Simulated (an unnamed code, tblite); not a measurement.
Cost and result up the ladder for Cu(amdMe)(CNtBu) (C9H18CuN3) (31 atoms). The state is a singlet with charge 0. Geometry: PBE-D4/def2-SVP.

```xyz
31

Cu    0.0581    0.7140    0.4918
N     0.0560    1.4959    2.3818
C    -0.0060    1.2221    3.7892
C     0.1623    2.7321    1.8811
C     0.2362    3.9774    2.7356
N     0.2211    2.7518    0.5445
C     0.3580    3.9617   -0.2149
H     0.8805    1.5926    4.3635
H    -0.0499    0.1262    3.9523
H    -0.9086    1.6506    4.2967
H     1.2952    4.2280    2.9607
H    -0.2836    3.8405    3.7031
H    -0.2042    4.8511    2.2177
H     0.4184    3.7176   -1.2949
H     1.2790    4.5493    0.0293
H    -0.5030    4.6699   -0.1012
C    -0.0348   -0.7583   -0.5221
N    -0.1010   -1.7361   -1.1956
C    -0.1897   -2.9144   -2.0071
C    -0.8987   -2.5445   -3.3259
C     1.2426   -3.4152   -2.2828
C    -0.9976   -3.9776   -1.2354
H    -0.3304   -1.7660   -3.8712
H    -0.9807   -3.4402   -3.9726
H    -1.9179   -2.1591   -3.1276
H     1.2051   -4.3277   -2.9098
H     1.7616   -3.6593   -1.3354
H     1.8317   -2.6442   -2.8166
H    -2.0179   -3.6088   -1.0130
H    -0.5003   -4.2290   -0.2783
H    -1.0814   -4.9003   -1.8429
```

The unnamed code on 2 threads of AMD EPYC 7R13 on a shared host and a share (18 GiB) of an NVIDIA H100 80GB HBM3; xTB runs through tblite. Times are rough, summed over both states, and most runs start from the orbitals of an earlier one. PBE0-D4/def2-TZVP serves as the yardstick here, not as an exact answer. The other state is a triplet.

The xTB rows come from tblite. Single mean-field runs in def2-TZVP are fitted with def2-universal-jkfit.

xTB has no spin-polarisation term.

```
                          level  functions  wall time
                       GFN1-xTB         93          -
                       GFN2-xTB         75          -
            r2SCAN-D4/def2-TZVP        525       16 s
 PBE-D4/def2-TZVP (with forces)        525       18 s
PBE0-D4/def2-TZVP (with forces)        525       21 s
```

Question: Estimate what each level gives for the vertical triplet (eV).

Answer: 
```csv
level,vertical triplet (eV),difference from PBE0-D4/def2-TZVP (eV)
GFN1-xTB,2.87,-0.37
GFN2-xTB,3.14,-0.09
r2SCAN-D4/def2-TZVP,2.99,-0.25
PBE-D4/def2-TZVP (with forces),2.97,-0.26
PBE0-D4/def2-TZVP (with forces),3.23,0.00
```
